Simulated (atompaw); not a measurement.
PBE PAW (atompaw) dataset for tungsten (W), scalar-relativistic all-electron reference.

atompaw 4.2.0.5 input, output lines left out:

```
W 74
GGA-PBE scalarrelativistic loggrid 2001 logderivrange -4 5 226
6 6 5 4 0 0
6 0 0
6 1 0
5 2 3
0 0 0
c
c
c
c
c
v
c
c
c
c
v
c
c
v
c
2
2.85 2.35 2.20 1.90
y
0.5
n
y
-0.85
n
y
2.95
n
custom rrkj gramschmidtortho sinc
3 -0.5 vpsmatchnc
2.85
2.85
2.40
2.40
1.85
1.85
```

Question: Is a potential produced?

Answer: No. atompaw 4.2.0.5 stopped with "atompaw: The overlap operator has at least one negative eigenvalue!": the overlap operator built from these waves and projectors is not positive definite.

Run time: the atompaw run behind this lasted 21 s of wall time on one thread (processor not recorded).
